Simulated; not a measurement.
Species: Np+. Configuration: [Rn] 5f3.5 6d1 7s1.5 (fractional occupations, a model configuration). Method: Dirac Kohn-Sham, PBE, spin-unpolarised, spherical densities, finite nucleus; open shells fill j = l - 1/2 first; Fermi nuclear charge, rms radius 5.7436 fm; computed with a radial shooting solver on a logarithmic mesh with Libxc functionals.

Normalised radial functions P(r) = r R(r) (large component), r in bohr:

```
   r/bohr * 6d3/2 (the largest magnitude, 0.664, reaches the edge; | marks zero)
 0.003076                             *
 0.004931                             *
 0.007905                             *
  0.01277                             *
  0.02048                             |*
  0.03283                             | *
  0.05306                             |   *
  0.08507                             |     *
   0.1364                             | *
   0.2204                      *      |
   0.3534                         *   |
   0.5665                             |          *
   0.9155                             |    *
    1.468           *                 |
    2.353  *                          |
    3.803             *               |
    6.097                         *   |
    9.774                             *
```

6d3/2: eigenvalue -9.152 eV, 3 radial nodes at r = 0.150, 0.400, 1.02 bohr, <r> = 2.73 bohr, 90 % of the charge inside 4.17 bohr.

The run behind this took 0.2 s (wall time) on one thread (processor not recorded).
